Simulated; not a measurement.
Po+, configuration [Hg] 6p3. Method: Dirac Kohn-Sham, PBE, spin-unpolarised, spherical densities, point nucleus; open shells fill j = l - 1/2 first; computed with a radial shooting solver on a logarithmic mesh with Libxc functionals.

Normalised radial functions P(r) = r R(r) (large component), r in bohr:

r            5p3/2    6s1/2    6p3/2
0.0009448   0.0017   0.0381   0.0005
0.001491    0.0040   0.0516   0.0013
0.002371    0.0094   0.0678   0.0029
0.00374     0.0212   0.0835   0.0066
0.005901    0.0459   0.0924   0.0143
0.009311    0.0942   0.0816   0.0294
0.01481     0.1779   0.0335   0.0554
0.02336     0.2829  -0.0545   0.0881
0.03686     0.3312  -0.1354   0.1030
0.05816     0.1567  -0.0914   0.0483
0.0925     -0.2844   0.1200  -0.0891
0.1459     -0.4224   0.1682  -0.1300
0.2303      0.2878  -0.1812   0.0937
0.3633      0.6104  -0.1715   0.1787
0.5778     -0.5691   0.3855  -0.2030
0.9116     -1.2119   0.0923  -0.2484
1.438      -0.5633  -0.7117   0.3315
2.269      -0.0810  -0.7083   0.6889
3.609      -0.0025  -0.2320   0.4564
5.694      0.0000  -0.0236   0.1228
8.984      0.0000  -0.0004   0.0095

5p3/2: eigenvalue -106.58 eV, 3 radial nodes at r = 0.0698, 0.199, 0.480 bohr, <r> = 0.947 bohr, 90 % of the charge inside 1.36 bohr. 6s1/2: eigenvalue -24.341 eV, 5 radial nodes at r = 0.0180, 0.0728, 0.187, 0.419, 0.957 bohr, <r> = 2.03 bohr, 90 % of the charge inside 2.93 bohr. 6p3/2: eigenvalue -11.828 eV, 4 radial nodes at r = 0.0697, 0.198, 0.466, 1.14 bohr, <r> = 2.74 bohr, 90 % of the charge inside 4.05 bohr.

The run behind this took 0.21 s of wall time on one thread (processor not recorded).
